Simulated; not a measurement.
Reactions of C$_{3}$H$_{10}$BN, SMILES `BN(C)CC`.

Program: an electronic-structure code. Geometries: PBE0-D4/def2-TZVP. ΔE: electronic, gas phase. CBS: MP2 limit from def2 TZ/QZ plus the TZ coupled-cluster correction, frozen cores. This one scheme is used for every species. Triplets are unrestricted, without spin–orbit coupling. One conformer a species, not always the lowest.

Task: Order these by ΔE at CCSD(T)/CBS, lowest first. (Best estimate.)
A. `BN(C)CC` → `BNCC` + `[CH2]` (triplet)
B. `BN(C)CC` → `CB(C)CN`
C. `BN(C)CC` + HCl → `BCl` + `CCNC`
D. `BN(C)CC` + `NC(N)O` → `COC(N)N` + `BNCC`
E. `BN(C)CC` → `CBC(C)N`
F. `BN(C)CC` + `N=C(Cl)C=O` → `CCN(C)BCl` + `N=CC=O`
G. `BN(C)CC` + `C=CS` → `C=CSCC` + `BNC`
H. `BN(C)CC` → `CNB(C)C`

Result: F (-127.7 kJ/mol), H (-101.0 kJ/mol), G (-26.1 kJ/mol), D (+13.0 kJ/mol), B (+34.2 kJ/mol), C (+61.6 kJ/mol), E (+82.2 kJ/mol), A (+407.8 kJ/mol).

Largest T1 diagnostic: 0.015, for `N=CC=O`.

Wall times of runs on species here: PBE0-D4/def2-TZVP vibrational analysis (13 runs), 1.5 s to 17 min each. They ran on 2 to 4 threads of various AMD EPYC, Arm Neoverse and Intel Xeon processors (where recorded). Some shared hosts; development build.
